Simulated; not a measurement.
`NB[SiH2]N` + `F[SiH2][CH2][AlH2]` → `N[SiH2]B[CH2][AlH2]` + `N[SiH2]F`  (redistribution)

Isolated molecules relaxed with PBE0-D4/def2-TZVP; ΔE leaves out vibrations. CBS: MP2 limit from def2 TZ/QZ plus the TZ coupled-cluster correction, frozen cores. DFT in def2-TZVPP. B3LYP here is the variant with VWN-RPA as its local correlation; programs differ in this. Each species was taken in one conformer, which may not be the lowest. Close contacts that the SMILES don't draw, and that count in the energies: H···Al 1.86 Å in `N[SiH2]B[CH2][AlH2]`.

Q: Is it downhill or uphill in electronic energy at CCSD(T)/CBS, and by how much? (Best estimate.)

A: Computed: Uphill: ΔE = +2.9 kcal/mol.

Q: What do these levels give: PBE-D4, r2SCAN-D4, PBE0-D4, ωB97X-V, B2PLYP, PBE, PBE0, B3LYP, HF/def2-QZVPP, MP2/def2-QZVPP, SCS-MP2/def2-QZVPP, CCSD/CBS(def2)? (An estimate is asked.)

A: The calculation gave: PBE-D4 0.6, r2SCAN-D4 0.5, PBE0-D4 1.4, ωB97X-V 4.3, B2PLYP 5.5, PBE 1.9, PBE0 2.4, B3LYP 6.8, HF/def2-QZVPP 11.9, MP2/def2-QZVPP 2.4, SCS-MP2/def2-QZVPP 4.5, CCSD/CBS(def2) 4.4 kcal/mol.

Largest T1 diagnostic among the species: 0.013.

The D4 term adds −2.1 kcal/mol with B3LYP and −1.1 kcal/mol with PBE0; it sums over pairs of atoms, weighted by their polarisabilities, and B3LYP, whose exchange is more repulsive, gets the larger term. In def2-TZVPP, CCSD(T) changes the Hartree–Fock value by −8.5 kcal/mol (the triples alone add −1.5 kcal/mol) and MP2 changes it by −9.3 kcal/mol.

Wall-clock times of runs on species here (7 to 14 atoms): PBE-D4/def2-TZVPP single point (4 runs), 1.7 to 3.8 s each; r2SCAN-D4/def2-TZVPP single point (4 runs), 3.3 to 8 s each; PBE0-D4/def2-TZVP relaxation (4 runs), 12 to 48 s each; CCSD(T)/def2-TZVPP single point (4 runs), 21 s to 14 min each. They ran on 2 to 4 threads of Arm Neoverse V1 or Arm Neoverse V2 (where recorded). Some hosts were shared, so the times are rough. The program was a development build.
